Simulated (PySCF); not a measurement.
Ga(H)(OH)2(NH3) (GaH6NO2), SMILES N.[OH][GaH][OH] (of its parts, which are bonded in the computed structure), neutral, multiplicity 1.

Geometry optimised at TPSSh-D3(BJ)/def2-SVP. The structure was generated by enumeration; whether it is a known compound was not checked. The values are those of a single conformer.

Computed with ωB97X/def2-TZVP in PySCF.

The total energy comes out as -2133.83848 hartree and the highest occupied level comes out as -10.01 eV. The lowest empty level comes out as 2.26 eV and the orbital gap comes out as 12.27 eV. The dipole moment is 3.71 D. The quadrupole, principal values (traceless, Buckingham form, about the centre of nuclear charge) comes out as -13.02, -2.94, 15.96 D·Å and the mean static polarisability comes out as 44.5 bohr³ (6.60 Å³). The polarisability, principal values comes out as 43.8, 44.7, 45.1 bohr³.
